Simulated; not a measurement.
`O[SiH2][TeH]`. Charge 0, multiplicity 1. Te: def2 effective core potential.

| atom | x (Å) | y (Å) | z (Å) |
| --- | --- | --- | --- |
| O1 | 0.002 | 0.883 | -1.429 |
| Si2 | -0.074 | -0.432 | -0.447 |
| Te3 | 1.240 | -0.176 | 1.664 |
| H4 | -0.093 | 1.745 | -1.020 |
| H5 | -1.467 | -0.742 | -0.036 |
| H6 | 0.517 | -1.541 | -1.225 |
| H7 | -0.126 | 0.263 | 2.493 |

(1) What are the harmonic wavenumbers in cm⁻¹ at PBE0-D4/def2-TZVP (finite differences of forces, unscaled)? (Best estimate.)

(2) Is this a minimum?

(3) Give the ideal-gas thermochemistry at 298.15 K and 1 bar (rigid rotor, harmonic oscillator; point group C1, symmetry number 1).

(4) And at 400, 500, 600, 800 and 1000 K?

(5) Rotational constants (cm⁻¹)?

## Answers

(1) The program gave: 121, 151, 244, 343, 443, 617, 740, 815, 870, 919, 942, 2157, 2224, 2264, 3916.

(2) Yes, all 15 modes are real.

(3) Zero-point energy 100.3 kJ/mol; H(298) − E = 117.9 kJ/mol; entropy 328.5 J/(mol·K), of which translation 173.3, rotation 109.9, vibration 45.3; G(298) − E = 20.0 kJ/mol.

(4) 
```json
{"T (K)": "400", "H − E (kJ/mol)": "127.3", "S (J/mol/K)": "355.4", "G − E (kJ/mol)": "-14.9"}
{"T (K)": "500", "H − E (kJ/mol)": "137.5", "S (J/mol/K)": "378.1", "G − E (kJ/mol)": "-51.6"}
{"T (K)": "600", "H − E (kJ/mol)": "148.5", "S (J/mol/K)": "398.2", "G − E (kJ/mol)": "-90.4"}
{"T (K)": "800", "H − E (kJ/mol)": "172.3", "S (J/mol/K)": "432.3", "G − E (kJ/mol)": "-173.5"}
{"T (K)": "1000", "H − E (kJ/mol)": "197.8", "S (J/mol/K)": "460.7", "G − E (kJ/mol)": "-262.9"}
```

(5) 0.5645, 0.05908, 0.05562.

Wall-clock times of runs on this molecule (7 atoms): PBE0-D4/def2-TZVP relaxation, 32 s; PBE0-D4/def2-TZVP vibrational analysis, 88 s. They ran on 2 threads of Arm Neoverse V1. The hosts were shared with other jobs. The program was a development build.
